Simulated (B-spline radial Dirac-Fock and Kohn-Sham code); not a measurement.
## Scattering functions of Pu¹¹⁺

System: Pu¹¹⁺ in the configuration 1s2 2s2 2p6 3s2 3p6 3d10 4s2 4p6 4d10 4f14 5s2 5p6 5d10 5f1 6s2 6p2.

The computed values come from a B-spline atomic structure program: relativistic Hartree-Fock (Dirac-Fock) wave functions, averaged over the configuration. f₀ is the Fourier transform of the spherical electron density, S the Waller-Hartree incoherent function, and s = sin θ/λ.

| s (Å⁻¹) | f₀ | S |
| --- | --- | --- |
| 0 | 83.000 | 0.000 |
| 0.05 | 82.527 | 0.461 |
| 0.1 | 81.153 | 1.749 |
| 0.15 | 79.001 | 3.624 |
| 0.2 | 76.252 | 5.802 |
| 0.25 | 73.106 | 8.052 |
| 0.3 | 69.756 | 10.237 |
| 0.35 | 66.361 | 12.310 |
| 0.4 | 63.040 | 14.276 |
| 0.45 | 59.868 | 16.158 |
| 0.5 | 56.883 | 17.978 |
| 0.6 | 51.514 | 21.483 |
| 0.7 | 46.893 | 24.817 |
| 0.8 | 42.911 | 27.969 |
| 0.9 | 39.455 | 30.928 |
| 1 | 36.428 | 33.673 |
| 1.1 | 33.741 | 36.177 |
| 1.2 | 31.322 | 38.427 |
| 1.4 | 27.096 | 42.263 |
| 1.6 | 23.542 | 45.500 |
| 1.8 | 20.623 | 48.393 |
| 2 | 18.319 | 51.055 |
| 2.5 | 14.688 | 56.919 |
| 3 | 12.599 | 61.631 |
| 3.5 | 10.851 | 65.171 |
| 4 | 9.200 | 67.810 |
| 5 | 6.656 | 71.542 |
| 6 | 5.299 | 74.133 |

f₀ starts at the number of electrons, 83, and has fallen to half at s ≈ 0.84 Å⁻¹. The sum of ⟨r²⟩ over the electrons is 25.88 bohr².
